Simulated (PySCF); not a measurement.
**Spinor energies of Mt⁸²⁺ (meitnerium, charge +82)**

Start: [Ar] 3d9; 3d3/2 filled at m_j = -3/2, -1/2, +1/2, +3/2; 3d5/2 filled at m_j = -3/2, -1/2, +1/2, +3/2, +5/2. Calculated with PySCF 2.14 in an even-tempered Gaussian basis (14 s from 35 bohr⁻², ratio 2.8; 13 p from 45 bohr⁻², ratio 2.8; 8 d from 45 bohr⁻², ratio 2.8; 3 f from 160 bohr⁻², ratio 3): generalised Hartree-Fock with the X2C-1e Hamiltonian and a Gaussian nucleus; one run each with spin-orbit coupling (SO) switched off, then screened by Boettger's factors.

| spinor shell | electrons | ε, spin-free (eV) | ε, screened SO (eV) | weight of nominal j (screened SO) | rms radius, screened SO (bohr) |
| --- | --- | --- | --- | --- | --- |
| 1s1/2 | 2 | -185172.1 | -184930.0 | 1.000 | 0.0114 |
| 2s1/2 | 2 | -42392.3 | -42316.7 | 1.000 | 0.0466 |
| 2p1/2 | 2 | -34118.2 | -41301.3 | 1.000 | 0.0382 |
| 2p3/2 | 4 | -34118.2 | -31972.3 | 1.000 | 0.0501 |
| 3s1/2 | 2 | -15588.7 | -15567.5 | 1.000 | 0.118 |
| 3p1/2 | 2 | -13296.7 | -15122.8 | 1.000 | 0.111 |
| 3d3/2 | 4 | -11855.1 | -12114.1 | 1.000 | 0.113 |
| 3d5/2 | 5 | -11855.1 | -11678.8 | 1.000 | 0.118 |

(1) Where does 3p3/2 lie, and what is the 3p spin-orbit splitting (screened SO)?

```csv
quantity,spin-free,screened SO
E (hartree),-36264.59029,-36552.04765
M_J,5/2,5/2
⟨J²⟩,8.750,8.750
⟨L²⟩,6.000,6.401
⟨S²⟩,0.750,1.151
```

Each row is a mean over spinors that exchange with the open shell spreads, by up to 42.288 eV (3p3/2).

Breit and QED terms are absent; they matter most for the inner s and p1/2 levels.

Densities and radii are taken from the X2C orbitals without a picture-change correction, which distorts them close to the nucleus.

Without spin-orbit coupling the j labels of p, d and f shells carry no meaning; the spin-free column gives the mean over the occupied spinors of each nl shell.

## Answers

(1) At -12725.2 eV, 2397.6 eV above 3p1/2.
